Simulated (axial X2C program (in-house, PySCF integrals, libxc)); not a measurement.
Which molecule has these constants?

Calculated with an in-house all-electron X2C program for linear molecules (integrals from PySCF), spin-free (one-electron X2C) or two-component (2c: spin–orbit coupling with atomic mean-field Coulomb and Gaunt terms, which also bring small scalar terms), in Dyall basis sets with cores contracted in-house; open shells are unrestricted.

A two-component PBE0 calculation in a Dyall 3-zeta basis gave Re = 2.077 Å, ωe = 807.0 cm⁻¹, De = 0.19 eV, dipole magnitude 1.34 D, Ω = 1/2.

Which molecule is it?
A. GeH
B. PbH
C. CH
D. SiH
E. FlH

E. The others have PbH 1.847 Å and 1556.5 cm⁻¹ (Ω = 1/2); SiH 1.536 Å and 2015.2 cm⁻¹ (Ω = 1/2); GeH 1.597 Å and 1882.8 cm⁻¹ (Ω = 1/2); CH 1.125 Å and 2846.6 cm⁻¹ (Ω = 1/2).

Each entry is the lowest single determinant of a limited PBE0 search at one distance. De goes to single-determinant-based atoms at the same level (for ions the charge split of lowest energy) and is withheld (n/a) where an atom does not fit its ground term or J level. Main or longest-lived isotopes. One determinant is a doubtful description, or other states lie close, for CH; these need not be ground states, and all values refer to the states named. Some light 2c atoms are not at their ground J level, so De misses part of their lowering (0.04 eV or less). The functionals have no current term, which raises determinants with orbital currents.

Cost: 5 timed runs behind this (inputs of 2 atoms) took 0.8 to 10 s of wall time each (median 3 s), on one thread of various Arm Neoverse and Intel Xeon processors. The hosts were shared, so the times are rough.
